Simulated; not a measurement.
CH2OSi, SMILES `O=C[SiH]` (charge 0, multiplicity 3).

Cartesian coordinates (Å):
SMILES: O=C[SiH]
```xyz
5

O     -1.6993    -0.7312     0.2905
C     -0.6808    -0.1453     0.0639
Si     1.1475    -0.6241     0.2010
H     -0.6866     0.9137    -0.3122
H      1.9192     0.5869    -0.2433
```
Charge 0, spin multiplicity 3.

Task: Give the CASSCF energy (equal to the ROHF energy for this triplet) and the corrected energy for frozen-core SC-NEVPT2@CASSCF(2e,2o)/cc-pVTZ // PBE0-D3(BJ)/def2-TZVP.

Result: 
```json
{
 "CASSCF energy": "-402.7760 Ha",
 "corrected_energy": "-403.2441 Ha"
}
```
